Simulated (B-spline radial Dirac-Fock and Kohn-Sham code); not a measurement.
# What relativity does to the binding energies of At⁵⁺

System: the At⁵⁺ ion, configuration [Xe] 4f14 5d10 6s2.

Both columns are ΔSCF binding energies of the configuration average from an atomic code on a B-spline grid: non-relativistic Hartree-Fock with a point nucleus, and Dirac-Fock with a finite nucleus and the Coulomb interaction alone, averaged over the two j levels with weights 2j+1.

```
shell  Hartree-Fock (eV)  Dirac-Fock (eV)  shift (eV)  shift (%)
   1s            85760.1          96344.7   +10584.56     +12.34
   2s            14752.5          17627.9    +2875.40     +19.49
   2p            14205.6          15183.7     +978.10      +6.89
   3s             3673.0           4401.0     +727.95     +19.82
   3p             3410.9           3687.3     +276.33      +8.10
   3d             2926.9           2901.1      -25.83      -0.88
   4s              925.9           1114.8     +188.93     +20.40
   4p              807.9            875.0      +67.13      +8.31
   4d              590.8            580.9       -9.89      -1.67
   4f              292.4            267.4      -25.00      -8.55
   5s              225.5            264.4      +38.89     +17.25
   5p              181.4            192.0      +10.60      +5.84
   5d              106.3            102.1       -4.20      -3.95
   6s              64.56            71.97       +7.42     +11.49
```

Relativity binds 1s, 2s, 2p, 3s, 3p, 4s, 4p, 5s, 5p, 6s more strongly, among those listed most of all 4s in relative terms, and 3d, 4d, 4f, 5d more weakly, because the contracted s and p shells screen the nucleus better.

Values without a named source are computed, but for edge energies of neutral atoms, which are taken from tables.
